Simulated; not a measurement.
Cartesian coordinates (Å):
```xyz
53

Ge    -3.3821    -2.1215     0.2147
Ge    -1.4239    -1.4214     1.4512
Ge    -2.1814    -0.2674     3.4389
Ge    -0.2317    -3.4033     2.1552
Ge     0.0195     0.0008    -0.0035
Ge    -1.4423     1.3942    -1.4662
Ge    -2.1923     0.2064    -3.4361
Ge    -3.3927     2.0902    -0.2156
Ge    -0.2776     3.3873    -2.1843
Ge     1.4796    -1.4601    -1.3996
Ge     0.3044    -3.4286    -2.1750
Ge     3.4300    -2.2349    -0.1945
Ge     2.1844    -0.2342    -3.3622
Ge     1.4476     1.4830     1.4058
Ge     0.2312     3.4181     2.2026
Ge     2.1855     0.2550     3.3555
Ge     3.3650     2.3316     0.1955
H     -3.5198    -3.6122     0.0582
H     -3.4166    -1.5864    -1.1981
H     -4.6821    -1.6692     0.8244
H     -1.6562     1.1420     3.5663
H     -3.6795    -0.1334     3.5077
H     -1.7890    -0.9500     4.7220
H      0.9833    -3.1204     2.9987
H      0.2707    -4.2527     1.0160
H     -1.0701    -4.3370     2.9864
H     -1.6418    -1.1951    -3.5459
H     -1.8162     0.8772    -4.7303
H     -3.6880     0.0447    -3.4971
H     -3.5211     3.5807    -0.0485
H     -4.6999     1.6485    -0.8176
H     -3.4180     1.5457     1.1941
H      0.1827     4.2635    -1.0473
H      0.9576     3.1208    -3.0041
H     -1.1216     4.2903    -3.0432
H      0.9648    -4.7192    -1.7677
H      0.1769    -3.5139    -3.6720
H     -1.1101    -3.5383    -1.6576
H      4.2284    -1.1598     0.4953
H      4.4226    -2.9396    -1.0800
H      3.1005    -3.2280     0.8878
H      3.0136     0.9914    -3.0845
H      3.0012    -1.0442    -4.3331
H      1.0188     0.2673    -4.1792
H      0.8647     4.7248     1.8045
H     -1.1870     3.5050     1.6924
H      0.1104     3.4853     3.7011
H      3.0330     1.0600     4.3034
H      2.9944    -0.9804     3.0610
H      1.0306    -0.2310     4.1959
H      4.3214     3.0878     1.0785
H      4.2139     1.2919    -0.4867
H      2.9914     3.3024    -0.8926
```
Charge 0, multiplicity 1.

### Question
Predict the vertical ionisation energy (Delta-SCF), dipole moment and HOMO–LUMO gap from PBE-D3(BJ)/def2-SVP // GFN2-xTB.

### Answer

The vertical ionisation energy (Delta-SCF) is 7.94 eV. The dipole moment is 0.04 D and the HOMO–LUMO gap is 4.05 eV.
